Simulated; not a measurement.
Isolated molecules relaxed with PBE0-D4/def2-TZVP; ΔE leaves out vibrations. CBS: MP2 limit from def2 TZ/QZ plus the TZ coupled-cluster correction, frozen cores. This one scheme is used for every species. Functionals use def2-TZVPP. B3LYP here is the variant with VWN-RPA as its local correlation; programs differ in this. For Ga outer-core shells are correlated without core-valence functions, which leaves a few kJ/mol of doubt a bond. Scalar relativity is left out up to krypton. One conformer a species, not always the lowest.

Reaction (redistribution): `[SiH3][CH2][Zn][GaH2]` + `BF` → `[BH2][GaH2]` + `[F][Zn][CH2][SiH3]`

| level | ΔE (kJ/mol) |
| --- | --- |
| PBE0-D4 | 120.4 |
| B3LYP | 120.2 |
| HF/def2-TZVPP | 126.0 |
| SCS-MP2/def2-QZVPP | 111.4 |

(1) What does CCSD(T)/CBS give? (An estimate is asked.)

Largest T1 diagnostic among the species: 0.015.

Results:

(1) The calculation gave: +111.5 kJ/mol. The listed levels differ from it by 8.9, 8.7, 14.5, -0.1 kJ/mol.

In def2-TZVPP, CCSD(T) changes the Hartree–Fock value by −8.6 kJ/mol (the triples alone add +0.9 kJ/mol) and MP2 by −8.1 kJ/mol. From PBE to PBE0 (25 % exact exchange), in def2-TZVPP and without D4, ΔE moves by +4.8 kJ/mol.

Wall-clock times of runs on species here: PBE0-D4/def2-TZVP vibrational analysis (3 runs), 2.1 s to 2.5 min each. They ran on 2 threads of AMD EPYC 7R13 or Arm Neoverse V1 (where recorded), plus one NVIDIA H100 GPU for one of the runs. Some shared hosts and GPUs; development build.
